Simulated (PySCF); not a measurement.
# Two-component Hartree-Fock for Fm⁹¹⁺ (fermium, charge +91)

Start: [He] 2s2 2p5; 2p1/2 filled at m_j = -1/2, +1/2; 2p3/2 filled at m_j = -1/2, +1/2, +3/2. Calculated with PySCF 2.14 in an uncontracted even-tempered set (16 s from 96 bohr⁻², ratio 2.4; 14 p from 120 bohr⁻², ratio 2.4; 5 d from 420 bohr⁻², ratio 2.6; 4 f from 620 bohr⁻², ratio 2.6): generalised Hartree-Fock with the X2C-1e Hamiltonian and a Gaussian nucleus; one run each with spin-orbit coupling (SO) switched off, then screened by Boettger's factors.

```
spinor shell  electrons  ε, spin-free (eV)  ε, screened SO (eV)  weight of nominal j (screened SO)  rms radius, screened SO (bohr)
       1s1/2          2          -153654.2            -153511.6                              1.000                          0.0133
       2s1/2          2           -37677.1             -37636.9                              1.000                          0.0533
       2p1/2          2           -32377.6             -36925.5                              1.000                          0.0442
       2p3/2          3           -32377.6             -30870.8                              1.000                          0.0542
```

```
   quantity     spin-free   screened SO
E (hartree)  -20854.98282  -21028.35376
        M_J           3/2           3/2
       ⟨J²⟩         3.750         3.750
       ⟨L²⟩         2.000         2.110
       ⟨S²⟩         0.750         0.860
```

Each row is a mean over spinors that exchange with the open shell spreads, by up to 97.307 eV (2s1/2).

Breit and QED terms are absent; they matter most for the inner s and p1/2 levels.

Densities and radii are taken from the X2C orbitals without a picture-change correction, which distorts them close to the nucleus.

Without spin-orbit coupling the j labels of p, d and f shells carry no meaning; the spin-free column gives the mean over the occupied spinors of each nl shell.
